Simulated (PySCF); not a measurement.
Assigning NMR signals

Numbering as in the mapped SMILES `[CH2:1]=[C:2]([CH3:3])[C@@H:4]1[SiH2:5][C@H:6]1[O:7][CH3:8]`. Each H is labelled by its parent atom. Ha(Si5) is cis to C2 on the ring; Ha(C1) is cis to C3; Hb(Si5) is trans to C2 on the ring; Hb(C1) is trans to C3.

How the numbers were obtained: GFN2-xTB structure, GIAO PBE0/pcSseg-1 shieldings, in PySCF 2.14.0 with density-fitted response routines (a single conformation, non-relativistic Hamiltonian, no solvent model, fast rotation and ring inversion assumed for equivalent nuclei).

References, each an isolated molecule treated in the same way: 13C (σ = 186.93 ppm) and 1H (σ = 31.72 ppm) vs TMS.

Q: Assign these signals to the numbered atoms. 13C{1H} NMR (computed): δ 157.7 (C), 106.7 (CH2), 71.6 (CH), 60.6 (CH3), 28.7 (CH3), 25.3 (CH).

A: 
157.7 → C2, fully substituted alkene carbon: the olefinic region
106.7 → C1, terminal =CH2 carbon: as expected for a trigonal carbon in a double bond
71.6 → C6, three-membered-ring carbon: deshielded by the electronegative neighbour
60.6 → C8, methyl carbon bonded to O: pulled downfield by the heteroatom
28.7 → C3, allylic methyl carbon: a saturated carbon with 1 carbon neighbour and no heteroatom attached
25.3 → C4, three-membered-ring carbon: carbons of three-membered rings are unusually shielded

Q: Assign these signals to the numbered atoms. 1H NMR (500 MHz, computed): δ 4.72 (br s, 1H), 4.06 (br s, 1H), 3.90 (m, 1H), 3.42 (s, 3H), 3.25 (m, 1H), 2.68 (m, 1H), 2.12 (s, 3H), 1.24 (m, 1H).

A: 
4.72 → Ha(C1), hydrogen on a terminal =CH2 carbon: attached to an sp2 carbon and in the plane of the double bond
4.06 → Hb(C1), hydrogen on a terminal =CH2 carbon
3.90 → H(C6), hydrogen on a three-membered-ring carbon: its carbon carries O, hence the downfield position
3.42 → H(C8), hydrogen on a methyl carbon bonded to O: its carbon carries O, hence the downfield position
3.25 → Hb(Si5), hydrogen on a silicon bonded to 2 C, in a 3-membered ring
2.68 → Ha(Si5), hydrogen on a silicon bonded to 2 C, in a 3-membered ring
2.12 → H(C3), hydrogen on an allylic methyl carbon: allylic position
1.24 → H(C4), hydrogen on a three-membered-ring carbon: cyclopropane-type protons are shielded by the ring

Shifts are as computed. Against solution values, carbons near 30 ppm lie about +3 ppm off and those near 130 ppm about +5 ppm. Of 1211 compounds with measured shifts, 218 miss one by over three times the rms of a fit or turn the order of signals round; such compounds aren't used in these exercises. Multiplicities follow the n + 1 count of equivalent neighbours, as no J values were calculated; m marks all less simple cases, F and P coupling included.

Timing: the PBE0/pcSseg-1 NMR shielding run behind this (20 atoms in its input) took 1.8 min (wall time) on one thread of Intel Xeon at 2.5 GHz, with a peak memory of 0.92 GiB. The host was shared, so the time is rough.
